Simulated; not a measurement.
The numbers below are computed, except where a source is named.
Neutral polonium, configuration [Hg] 6p4. Code: a radial shooting solver on a logarithmic mesh with Libxc functionals. Model: Dirac Kohn-Sham, PBE, spin-unpolarised, spherical densities, point nucleus; open shells fill j = l - 1/2 first.

Radial electron density D(r) = 4 pi r^2 rho(r):

r (bohr)  D(r) (e/bohr)
0.002794          54.13
0.003817          74.57
0.005173          96.04
0.007068          115.0
0.009579          124.4
0.01309           121.3
0.01788           111.7
0.02423           113.1
0.0331            136.0
0.04486           157.9
0.06129           146.7
0.08372           126.2
0.1135            143.2
0.155             141.3
0.2101            94.43
0.287             95.21
0.3921            94.73
0.5314            50.62
0.726             29.96
0.9839            22.57
1.344             11.48
1.836             5.434
2.489             2.871
3.4               1.162
4.608            0.3084
6.295           0.04490
8.6            0.002949

D(r) has 4 maxima, at r = 0.0104, 0.0478, 0.133, 0.340 bohr, and minima at 0.0205, 0.0851, 0.241 bohr, inside which lie 2.03, 11.02, 30.08 electrons.

Run time: the calculation behind this took 0.18 s (wall time) on one thread (processor not recorded).
